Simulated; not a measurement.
Program: an electronic-structure code.

Input file:

```yaml
crystal:
  periodic: [false, false, false]
  atoms:
    - { symbol: C, position_ang: [-0.169647, 0.952895, -0.299757] }
    - { symbol: "N", position_ang: [0.360941, -0.251354, 0.307388] }
    - { symbol: B, position_ang: [1.381809, -1.041858, 1.191367] }
    - { symbol: C, position_ang: [0.064503, -1.492565, 0.324151] }
    - { symbol: H, position_ang: [-1.056734, 0.735317, -0.903949] }
    - { symbol: H, position_ang: [-0.41809, 1.661652, 0.495865] }
    - { symbol: H, position_ang: [0.611405, 1.400789, -0.921364] }
    - { symbol: H, position_ang: [-0.774176, -1.964867, -0.193701] }
magnetization:
  spin_polarized: true
  initial_magnetization: 1
basis:
  gaussian: { orbitals: "6-31G*" }
hamiltonian:
  xc: b3lyp
  dispersion: d4
neb:
  order_check: false
  images: 7
  f_tol: 0.05
  max_iterations: 8
  final_atoms:
    - { symbol: C, position_ang: [-0.21822293, 0.95183598, -0.2699558] }
    - { symbol: "N", position_ang: [0.1172055, -0.25632127, 0.45641638] }
    - { symbol: B, position_ang: [0.4642343, -1.06074219, 1.7533651] }
    - { symbol: C, position_ang: [0.30387626, -1.4878123, 0.17788283] }
    - { symbol: H, position_ang: [-1.13974258, 1.36512172, 0.15087127] }
    - { symbol: H, position_ang: [0.58206916, 1.68206829, -0.11685718] }
    - { symbol: H, position_ang: [-0.34700541, 0.74959714, -1.33839533] }
    - { symbol: H, position_ang: [0.23759669, -1.94373837, -0.81332728] }
  initial_path:
    images:
      - { positions_ang: [[-0.169647, 0.952895, -0.299757], [0.360941, -0.251354, 0.307388], [1.381809, -1.041858, 1.191367], [0.064503, -1.492565, 0.324151], [-1.056734, 0.735317, -0.903949], [-0.41809, 1.661652, 0.495865], [0.611405, 1.400789, -0.921364], [-0.774176, -1.964867, -0.193701]] }
      - { positions_ang: [[-0.16435801, 0.94780739, -0.29435938], [0.36903784, -0.24763456, 0.31399024], [1.36268472, -1.04171046, 1.18205499], [0.06807385, -1.48713209, 0.3238051], [-1.05385572, 0.7228035, -0.89172272], [-0.4203209, 1.6632835, 0.4925803], [0.60759204, 1.39360887, -0.92693383], [-0.76884282, -1.95101715, -0.19941469]] }
      - { positions_ang: [[-0.15906903, 0.94271977, -0.28896176], [0.37713468, -0.24391511, 0.32059248], [1.34356045, -1.04156293, 1.17274298], [0.0716447, -1.48169918, 0.32345919], [-1.05097744, 0.71029, -0.87949645], [-0.42255181, 1.664915, 0.48929559], [0.60377907, 1.38642874, -0.93250366], [-0.76350963, -1.9371673, -0.20512837]] }
      - { positions_ang: [[-0.15378004, 0.93763216, -0.28356414], [0.38523151, -0.24019567, 0.32719472], [1.32443617, -1.04141539, 1.16343098], [0.07521555, -1.47626626, 0.32311329], [-1.04809915, 0.6977765, -0.86727017], [-0.42478271, 1.6665465, 0.48601089], [0.59996611, 1.37924861, -0.93807349], [-0.75817645, -1.92331745, -0.21084206]] }
      - { positions_ang: [[-0.14849105, 0.93254454, -0.27816652], [0.39332835, -0.23647623, 0.33379696], [1.30531189, -1.04126785, 1.15411897], [0.0787864, -1.47083335, 0.32276739], [-1.04522087, 0.685263, -0.8550439], [-0.42701361, 1.668178, 0.48272618], [0.59615315, 1.37206848, -0.94364333], [-0.75284326, -1.90946759, -0.21655575]] }
      - { positions_ang: [[-0.16592402, 0.9373674, -0.27611384], [0.32429764, -0.24143749, 0.36445182], [1.0950425, -1.04613644, 1.3039305], [0.13505887, -1.47507809, 0.28654625], [-1.0688513, 0.85522768, -0.60356511], [-0.17474292, 1.67165057, 0.33283034], [0.36036351, 1.21645065, -1.04233133], [-0.50523327, -1.91803529, -0.36574863]] }
      - { positions_ang: [[-0.18335699, 0.94219026, -0.27406116], [0.25526693, -0.24639875, 0.39510667], [0.8847731, -1.05100502, 1.45374204], [0.19133133, -1.47932283, 0.25032511], [-1.09248173, 1.02519236, -0.35208631], [0.07752777, 1.67512315, 0.1829345], [0.12457387, 1.06083281, -1.14101933], [-0.25762328, -1.92660298, -0.51494151]] }
      - { positions_ang: [[-0.20078996, 0.94701312, -0.27200848], [0.18623621, -0.25136001, 0.42576152], [0.6745037, -1.05587361, 1.60355357], [0.2476038, -1.48356757, 0.21410397], [-1.11611215, 1.19515704, -0.10060752], [0.32979847, 1.67859572, 0.03303866], [-0.11121577, 0.90521498, -1.23970733], [-0.0100133, -1.93517067, -0.66413439]] }
      - { positions_ang: [[-0.21822293, 0.95183598, -0.2699558], [0.1172055, -0.25632127, 0.45641638], [0.4642343, -1.06074219, 1.7533651], [0.30387626, -1.4878123, 0.17788283], [-1.13974258, 1.36512172, 0.15087127], [0.58206916, 1.68206829, -0.11685718], [-0.34700541, 0.74959714, -1.33839533], [0.23759669, -1.94373837, -0.81332728]] }
```

Command:

```bash
$ dft run input.yaml --threads 1 --pin off --max-ram 2048MiB --backend cpu --events-out ev --progress --plain --runs-dir out
```

Does this input run?

The program refused the input.

```
Error: a molecule whose nuclei and cores have a total charge of 28 cannot have a net charge of 0 together with 1 unpaired electrons
```

Timing: the B3LYP-D4/6-31G* path search behind this (8 atoms in its input) lasted 0.03 s of wall time on one thread of Arm Neoverse V1. The host was shared, so the time is rough. The program was a development build.
